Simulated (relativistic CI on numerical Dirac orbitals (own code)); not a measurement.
# Cf⁴⁺: computed level list

These numbers are calculated, not measured: Dirac-Coulomb-Breit CI, orbitals from a KLI potential per configuration, model QED (radiative potential, 1s self-energy scaled to tabulated hydrogen-like ionisation energies), valence Slater integrals scaled by 0.7 (own radial code, finite nucleus).

Configurations in the expansion (outside the closed core [Rn]): 5f⁸.

The lowest level is 5f⁸ ⁷F6, with 61 % of that term; Hund's rules for 5f⁸ give ⁷F with J = 6, in agreement.

```
No.  Configuration  Term   J  E (eV)   %  Next component (%)  jj configuration (%)
  1            5f⁸    ⁷F   6  0.0000  61               28 ⁵G          5f7/2^2 (43)
  2            5f⁸    ⁵D   4  0.4708  32               32 ⁷F          5f7/2^2 (56)
  3            5f⁸    ⁷F   5  0.7906  74               16 ⁵G  5f5/2^5 5f7/2^3 (57)
  4            5f⁸    ⁷F   2  1.0457  43               26 ⁵D          5f7/2^2 (40)
  5            5f⁸    ⁷F   3  1.1054  59               22 ⁵D  5f5/2^5 5f7/2^3 (62)
  6            5f⁸    ⁷F   0  1.3947  56               29 ⁵D  5f5/2^4 5f7/2^4 (41)
  7            5f⁸    ⁷F   1  1.4030  62               27 ⁵D  5f5/2^5 5f7/2^3 (53)
  8            5f⁸    ⁷F   6  1.7070  19               18 ³H          5f7/2^2 (48)
  9            5f⁸    ⁷F   4  2.0581  48               13 ³F  5f5/2^4 5f7/2^4 (35)
 10            5f⁸    ⁵L  10  2.3336  56               31 ³M  5f5/2^5 5f7/2^3 (80)
 11            5f⁸    ⁵D   4  2.3638  41               15 ⁵G  5f5/2^5 5f7/2^3 (47)
 12            5f⁸    ⁵H   7  2.4238  23               20 ³I  5f5/2^5 5f7/2^3 (91)
 13            5f⁸    ⁵H   5  2.5729  29               17 ⁵G  5f5/2^5 5f7/2^3 (71)
 14            5f⁸    ⁷F   2  2.6666  40               29 ³P  5f5/2^4 5f7/2^4 (42)
 15            5f⁸    ⁵L   8  2.6913  31               24 ³K  5f5/2^5 5f7/2^3 (77)
 16            5f⁸    ⁵G   3  2.7310  36               20 ⁵H  5f5/2^5 5f7/2^3 (70)
 17            5f⁸    ⁵L   9  2.7816  52               21 ⁵K  5f5/2^5 5f7/2^3 (61)
 18            5f⁸    ⁵L   6  2.8787  26               19 ³K  5f5/2^5 5f7/2^3 (50)
 19            5f⁸    ⁵G   2  2.9782  59               27 ³F  5f5/2^5 5f7/2^3 (58)
 20            5f⁸    ⁵G   5  3.0620  25               22 ⁵F  5f5/2^5 5f7/2^3 (86)
 21            5f⁸    ³H   6  3.1808  27               18 ⁵I  5f5/2^5 5f7/2^3 (53)
 22            5f⁸    ¹S   0  3.2624  36               36 ³P  5f5/2^4 5f7/2^4 (34)
 23            5f⁸    ⁵I   7  3.2694  26               19 ⁵L  5f5/2^5 5f7/2^3 (56)
 24            5f⁸    ⁵F   4  3.3800  33               20 ⁵G  5f5/2^4 5f7/2^4 (47)
 25            5f⁸    ³G   5  3.3846  24               24 ³H  5f5/2^5 5f7/2^3 (58)
 26            5f⁸    ⁵D   3  3.4195  33               24 ⁵F  5f5/2^5 5f7/2^3 (54)
 27            5f⁸    ⁵H   7  3.5080  34               22 ⁵L  5f5/2^4 5f7/2^4 (73)
 28            5f⁸    ⁵P   2  3.6249  29               27 ⁵D  5f5/2^5 5f7/2^3 (65)
 29            5f⁸    ³H   4  3.6817  31               23 ⁵I  5f5/2^5 5f7/2^3 (51)
 30            5f⁸    ⁵L   8  3.6849  42               37 ⁵I  5f5/2^4 5f7/2^4 (74)
 31            5f⁸    ⁵G   6  3.7813  42               28 ⁵H  5f5/2^5 5f7/2^3 (50)
 32            5f⁸    ⁵F   1  3.7911  45               29 ³D  5f5/2^5 5f7/2^3 (49)
 33            5f⁸    ⁵F   2  3.8441  30               24 ³P  5f5/2^4 5f7/2^4 (49)
 34            5f⁸    ³O  10  3.8561  31               28 ⁵L  5f5/2^4 5f7/2^4 (79)
 35            5f⁸    ⁵G   4  3.8667  29               17 ⁵H  5f5/2^4 5f7/2^4 (65)
 36            5f⁸    ⁵K   8  3.8826  44               27 ³K  5f5/2^5 5f7/2^3 (56)
 37            5f⁸    ⁵K   9  3.8908  32               31 ⁵L  5f5/2^4 5f7/2^4 (61)
 38            5f⁸    ⁵K   5  3.9886  24               21 ³I  5f5/2^4 5f7/2^4 (48)
 39            5f⁸    ⁵H   6  4.0048  43               17 ³I  5f5/2^4 5f7/2^4 (68)
 40            5f⁸    ⁵D   3  4.0076  37               21 ⁷F  5f5/2^5 5f7/2^3 (43)
 41            5f⁸    ⁵G   5  4.0473  27               24 ⁵I  5f5/2^4 5f7/2^4 (73)
 42            5f⁸    ⁵D   3  4.0904  34               17 ³F  5f5/2^4 5f7/2^4 (53)
 43            5f⁸    ⁵H   3  4.1205  41               28 ⁵G  5f5/2^4 5f7/2^4 (61)
 44            5f⁸    ⁵D   4  4.2560  23               20 ⁵G  5f5/2^4 5f7/2^4 (61)
 45            5f⁸    ⁵K   6  4.3260  26               19 ⁵L  5f5/2^4 5f7/2^4 (55)
```

Energies count from the lowest computed level. Filled j subshells are mostly left out of the jj labels.

The mean weight of the leading LS term, summed over parents, in these 45 levels is 38 %, and that of the leading jj configuration (from the same eigenvectors) 58 %, so jj coupling describes them better and the LS labels are nominal.

One configuration and one scale for all Slater integrals: terms of lower spin can come out thousands of cm⁻¹ low, and their order can be wrong.

LS names give the leading component of a level, which can be under half, so a name can repeat, a term be missing and a line seem to break the LS rules.

The run behind this took 0.64 s of wall time on one thread (processor not recorded).
